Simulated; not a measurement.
The seaborgium ion Sg3+, 103 electrons, occupied as [Rn] 5f14 6d3.

All-electron calculation, non-relativistic Kohn-Sham, LDA (Slater exchange, Perdew-Wang correlation), spin-polarised, spherical densities, point nucleus; open shells are filled with parallel spins first (spin-orbit coupling, left out, can overturn this in heavy ions); relativity is left out, which matters for an element this heavy. Program: a radial shooting solver on a logarithmic mesh with Libxc functionals.

Energy parts (eV):
total: -977331.40
kinetic: 977101.38
electron-nucleus: -2316201.51
Hartree: 376382.95
exchange-correlation: -14614.21

Orbitals (lengths in bohr, moments of r in powers of bohr; <r^-3> diverges for s and p1/2):
orbital  occ.  eigenvalue (eV)   <1/r>  <r^-3>      <r^2>
1s up       1        -134772.4   105.4       -  0.0002715
1s down     1        -134772.4   105.4       -  0.0002715
2s up       1        -24080.62   25.15       -   0.004123
2s down     1        -24080.53   25.15       -   0.004123
2p up       3        -23414.71   25.21   43770   0.003015
2p down     3        -23414.63   25.21   43770   0.003015
3s up       1        -6377.056   10.03       -    0.02432
3s down     1        -6377.014   10.03       -    0.02432
3p up       3        -6039.639   10.00   10210    0.02202
3p down     3        -6039.600   10.00   10210    0.02202
3d up       5        -5406.917   9.974    1889    0.01644
3d down     5        -5406.858   9.974    1889    0.01644
4s up       1        -1751.471   4.669       -     0.1041
4s down     1        -1751.404   4.669       -     0.1041
4p up       3        -1587.714   4.604    2824     0.1030
4p down     3        -1587.644   4.604    2824     0.1030
4d up       5        -1279.665   4.475   489.1    0.09868
4d down     5        -1279.586   4.475   489.1    0.09868
4f up       7        -846.4085   4.287   135.8    0.08575
4f down     7        -846.3354   4.287   135.8    0.08574
5s up       1        -419.5236   2.268       -     0.4079
5s down     1        -419.3818   2.268       -     0.4078
5p up       3        -350.1904   2.183   761.4     0.4337
5p down     3        -350.0449   2.183   761.4     0.4336
5d up       5        -225.3117   1.994   115.1     0.5036
5d down     5        -225.1415   1.995   115.2     0.5031
6s up       1         -83.1871  0.9751       -      1.961
6s down     1         -81.8701  0.9813       -      1.942
5f up       7         -71.0458   1.594   21.42     0.7831
5f down     7         -70.6910   1.599   21.55     0.7754
6p up       3         -62.4635  0.8789   125.4      2.386
6p down     3         -60.9467  0.8853   128.0      2.362
6d up       3         -31.5945  0.6570   11.45      4.181
6d down     0         -29.7922  0.6578   11.58      4.221
7s up       0         -24.5566  0.4199       -      9.918
7s down     0         -23.2927  0.4085       -      10.38
7p up       0         -19.3110  0.3699   22.40      12.85
7p down     0         -18.3485  0.3566   20.17      13.63

The highest occupied level is 6d up at -31.594 eV. Spin moment in Bohr magnetons: 3. The density falls to 0.001 e/bohr^3 at r = 3.58 bohr. The spin density at the nucleus is -2.799 e/bohr^3 (1s -0.041, 2s -0.045, 3s -0.082, 4s -0.030, 5s 0.077, 6s -2.678). Virial ratio -V/T = 2.00024. For comparison, the ionisation energy in NIST's Atomic Spectra Database is 35.5 eV (semi-empirical). In exact Kohn-Sham theory the highest level is minus the ionisation energy, but local and semilocal functionals leave it too shallow, through self-interaction and a potential that decays too fast; potentials with the right tail come closer. Summed over all electrons, <r^2> = 53.44 bohr^2, which gives a Langevin (diamagnetic) susceptibility term of -42.3 x 10^-6 cm^3/mol.

The run behind this took 0.39 s of wall time on one thread (processor not recorded).
